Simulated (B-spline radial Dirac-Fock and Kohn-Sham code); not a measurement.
Magnetic form factor of the 5d shell of Rf²⁹⁺

System: Rf²⁹⁺, [Xe] 4f14 5d7 (predicted ground configuration).

Method: configuration-average Dirac-Fock orbitals. Computed with a radial B-spline solver. ⟨j_K⟩ is the integral of the 5d radial density with the spherical Bessel function j_K(4πsr), s = sin θ/λ.

```
s (Å⁻¹)     ⟨j0⟩     ⟨j2⟩    ⟨j4⟩
      0   1.0000   0.0000  0.0000
   0.05   0.9922   0.0031  0.0000
    0.1   0.9692   0.0123  0.0001
   0.15   0.9317   0.0270  0.0003
    0.2   0.8814   0.0464  0.0008
   0.25   0.8199   0.0695  0.0018
    0.3   0.7497   0.0951  0.0037
   0.35   0.6730   0.1218  0.0065
    0.4   0.5925   0.1483  0.0104
   0.45   0.5106   0.1733  0.0157
    0.5   0.4299   0.1957  0.0223
    0.6   0.2798   0.2291  0.0392
    0.7   0.1553   0.2436  0.0602
    0.8   0.0633   0.2384  0.0826
    0.9   0.0047   0.2162  0.1038
      1  -0.0243   0.1819  0.1209
    1.1  -0.0303   0.1415  0.1319
    1.2  -0.0209   0.1005  0.1355
    1.4   0.0164   0.0330  0.1221
    1.6   0.0473  -0.0030  0.0898
```

Radial moments of the shell: ⟨r²⟩ = 0.4238, ⟨r⁴⟩ = 0.2499, ⟨r⁶⟩ = 0.1878 in powers of bohr.
